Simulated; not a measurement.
Numerical settings for the astatine ion At2+, [Hg] 6p3. All-electron calculation, scalar-relativistic Kohn-Sham, SCAN, spin-polarised, spherical densities, finite nucleus; open shells are filled with parallel spins first (spin-orbit coupling, left out, can overturn this in heavy ions); meta-GGA in the generalised Kohn-Sham scheme; Fermi nuclear charge, rms radius 5.5391 fm. Program: a radial shooting solver on a logarithmic mesh with Libxc functionals. The defaults (mesh step 0.008 in ln r, mesh end at 40 bohr or more with all orbitals vanishing there, Anderson mixing 0.5 over 9 steps, residual threshold near 1e-9 with the energy settled to 1e-9 hartree or 1e-11 of itself, here a cap of 93 iterations) give E = -22862.451 hartree and 6p at -24.591 eV in 19 iterations. Run on one thread of a shared host, so times are rough (Arm Neoverse V1): 0.4 s of CPU time, 0.4 s wall, 19 iterations on 2299 mesh points. One setting is changed at a time: mesh step in ln r 0.05; mesh step in ln r 0.08; mesh step in ln r 0.02; mesh end (bohr) 5; mesh end (bohr) 3; residual threshold 1e-16; residual threshold 1e-13; mixing 1; linear mixing, mixing 0.05; linear mixing, mixing 0.5; mixing history 20; iteration cap 5. Which runs fail to converge, and which converge to a wrong energy?

Answer. Not converged within the cap: mesh step in ln r 0.08; mesh step in ln r 0.02; residual threshold 1e-16; linear mixing, mixing 0.05; iteration cap 5. Settings that end as converged yet miss the energy by more than 1 mhartree: mesh step in ln r 0.05 (-0.121 hartree); mesh end (bohr) 5 (+0.0274 hartree); mesh end (bohr) 3 (+1.56 hartree).
